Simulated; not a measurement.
Minus the highest occupied eigenvalue as an estimate of the ionisation energy, Ac to Ac19+. The LB94 potential has the -1/r tail that LDA and GGA lack but no energy functional. Method: Dirac Kohn-Sham, LB94 model potential, spin-unpolarised, spherical densities, finite nucleus; open shells fill j = l - 1/2 first; Fermi nuclear charge, rms radius 5.6697 fm; computed with a radial shooting solver on a logarithmic mesh with Libxc functionals.

species       configuration   HOMO  -e(HOMO) (eV)  <r> (bohr)  IE, NIST (eV)       kind
Ac             [Rn] 6d1 7s2  6d3/2          5.689        3.18          5.380       exp.
Ac+                [Rn] 7s2  7s1/2         12.805        3.78          11.75  semi-emp.
Ac2+               [Rn] 7s1  7s1/2         19.118        3.53          17.44  semi-emp.
Ac3+                   [Rn]  6p3/2         45.714        1.98             45  semi-emp.
Ac4+               [Hg] 6p5  6p3/2         57.181        1.92             55     theory
Ac5+               [Hg] 6p4  6p3/2         69.171        1.87             67     theory
Ac6+               [Hg] 6p3  6p3/2         81.667        1.82             79     theory
Ac7+               [Hg] 6p2  6p1/2         104.14        1.63             99     theory
Ac8+               [Hg] 6p1  6p1/2         118.62        1.59            114     theory
Ac9+                   [Hg]  6s1/2         152.08        1.45            144     theory
Ac10+    [Xe] 4f14 5d10 6s1  6s1/2         168.49        1.43            161     theory
Ac11+        [Xe] 4f14 5d10  5d5/2         234.45       0.943            233     theory
Ac12+         [Xe] 4f14 5d9  5d5/2         258.12       0.929            255     theory
Ac13+         [Xe] 4f14 5d8  5d5/2         282.33       0.916            279     theory
Ac14+         [Xe] 4f14 5d7  5d5/2         307.06       0.903            305     theory
Ac15+         [Xe] 4f14 5d6  5d5/2         332.30       0.891            330     theory
Ac16+         [Xe] 4f14 5d5  5d5/2         358.04       0.879            355     theory
Ac17+         [Xe] 4f14 5d4  5d3/2         392.43       0.849            390     theory
Ac18+         [Xe] 4f14 5d3  5d3/2         419.64       0.838            416     theory
Ac19+         [Xe] 4f14 5d2  5d3/2         447.35       0.828            444     theory

Reference values: NIST Atomic Spectra Database (exp. = measured, semi-emp. = semi-empirical, theory = theoretical value adopted there). Spin polarisation and multiplet splitting are left out.

Beside tabulated values, note that spin-unpolarised runs miss the spin-polarisation part of the exchange energy of open shells.

Run times: 20 timed runs behind this needed 0.16 to 3.5 s of wall time each (median 0.17 s), on one thread (processor not recorded).
